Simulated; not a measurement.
Reactions of `[CH3][Al]([CH3])[CH2]F`.

Isolated molecules relaxed with PBE0-D4/def2-TZVP; ΔE leaves out vibrations. CCSD(T)/CBS adds triple-zeta CCSD(T) − MP2 to the extrapolated MP2 energy (def2 sets, frozen cores). This one scheme is used for every species, atoms too. DFT in def2-TZVPP. No spin–orbit coupling; open shells (•) take unrestricted orbitals. Spin–orbit coupling would lower the free atoms: a little for Al, C, F. def2 core potentials past Kr. For Br, In, Y outer-core shells are correlated without core-valence functions, so the limit isn't a true one: a few kJ/mol of doubt a bond, and 10 to 20 or more in all where bonds break to atoms. Scalar relativity is left out up to krypton. One conformer a species, not always the lowest. Close contacts that the SMILES don't draw, and that count in the energies: Cl···Al 2.50 Å in `[CH3][Al]([CH3])[CH2]Cl`.

```csv
reaction,PBE0-D4 (kcal/mol),ωB97X-V (kcal/mol),HF/CBS(def2) (kcal/mol),r2SCAN-D4 (kcal/mol)
`[CH3][Al]([CH3])[CH2]F` + `N=C=O` → `[CH3][Al]([CH3])[N]=C=O` + `CF`,-41.7,-42.4,-49.1,-42.5
`[CH3][Al]([CH3])[CH2]F` + `CC(=O)O` → `COC(C)=O` + `[CH3][AlH][CH2]F`,21.7,19.9,17.5,21.8
`[CH3][Al]([CH3])[CH2]F` + H₂O → `[CH3][Al]([OH])[CH2]F` + CH₄,-34.0,-35.9,-38.5,-36.4
`[CH3][Al]([CH3])[CH2]F` + `BCC(C)C` → `B[CH2][Al]([CH3])[CH3]` + `CC(C)CF`,-20.9,-19.7,-18.1,-21.7
`[CH3][Al]([CH3])[CH2]F` + `N[SiH2]F` → `[CH3][AlH][CH3]` + `FCN[SiH2]F`,3.8,3.3,2.0,4.3
`[CH3][Al]([CH3])[CH2]F` + HCl → `[CH3][Al]([CH3])[CH2]Cl` + H–F,-14.1,-11.9,-8.9,-13.8
`[CH3][Al]([CH3])[CH2]F` + `[F][In]([Br])[Br]` → `[CH3][Al]([F])[CH2]F` + `[CH3][In]([Br])[Br]`,-34.3,-33.8,-34.8,-34.2
`[CH3][Al]([CH3])[CH2]F` + `[CH3][Y]([OH])[F]` → `[CH3][Al]([OH])[CH2]F` + `[CH3][Y]([CH3])[F]`,14.0,14.9,14.3,13.1
`[CH3][Al]([CH3])[CH2]F` + `BNC` → `BN(C)C` + `[CH3][AlH][CH2]F`,16.4,15.5,15.0,17.2
`[CH3][Al]([CH3])[CH2]F` → Al• + 3 C• + F• + 8 H•,1129.0,1129.8,848.0,1131.6
```

Task: Give the CCSD(T)/CBS values in the same order. (Best estimate.)

Result: the program gave: -43.2, 21.5, -35.1, -20.5, 4.8, -15.4, -35.6, 14.1, 16.3, 1128.0 kcal/mol.

Largest T1 diagnostic: 0.018, for Al•.

Wall-clock times of runs on species here (2 to 16 atoms): PBE0-D4/def2-TZVPP single point (26 runs), 0.15 to 6 s each; r2SCAN-D4/def2-TZVPP single point (26 runs), 0.45 to 11 s each; wB97X-V/def2-TZVPP single point (26 runs), 0.4 to 17 s each; PBE0-D4/def2-TZVP relaxation (26 runs), 0.65 s to 2 min each; PBE0-D4/def2-TZVP vibrational analysis (21 runs), 0.8 s to 5 min each; CCSD(T)/def2-TZVPP single point (26 runs), 0.25 s to 16 min each. They ran on 2 to 4 threads of various AMD EPYC, Arm Neoverse and Intel Xeon processors (where recorded). Some hosts were shared, and the program was a development build.
